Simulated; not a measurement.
Program: an electronic-structure code. Geometries: PBE0-D4/def2-TZVP. ΔE: electronic, gas phase. CCSD(T)/CBS adds triple-zeta CCSD(T) − MP2 to the extrapolated MP2 energy (def2 sets, frozen cores). def2 core potentials past Kr. For Te outer-core shells are correlated without core-valence functions, which leaves a few kJ/mol of doubt a bond. Each species was taken in one conformer, which may not be the lowest.

`B[Te][SiH2]N` + `CBCl` → `BB(C)Cl` + `N[SiH2][TeH]`  (formal exchange of groups at a B–Te bond)

```csv
species,CCSD(T)/def2-SVP energy (Eh)
`B[Te][SiH2]N`,-638.98415
`CBCl`,-524.64620
`BB(C)Cl`,-549.95640
`N[SiH2][TeH]`,-613.63816
```

Q: Work out ΔE.

A: ΔE = (-549.95640) + (-613.63816) − (-638.98415) − (-524.64620) = 0.03579 Eh = +94.0 kJ/mol. CCSD(T)/CBS gives +89.0 kJ/mol.

Largest T1 diagnostic among the species: 0.014.

In def2-TZVPP, CCSD(T) changes the Hartree–Fock value by +18.2 kJ/mol (the triples alone add +5.4 kJ/mol) and MP2 changes it by +26.8 kJ/mol. At CCSD(T), def2-SVP lies +5.0 kJ/mol from the extrapolated value and def2-TZVPP +1.7 kJ/mol.

Wall times of runs on species here (7 to 10 atoms): PBE0-D4/def2-TZVPP single point (4 runs), 1.9 to 3.3 s each; PBE0-D4/def2-TZVP vibrational analysis (4 runs), 52 s to 2.3 min each. They ran on 2 to 4 threads of Arm Neoverse V1 or Arm Neoverse V2 (where recorded). Some hosts were shared, so the times are rough. The program was a development build.
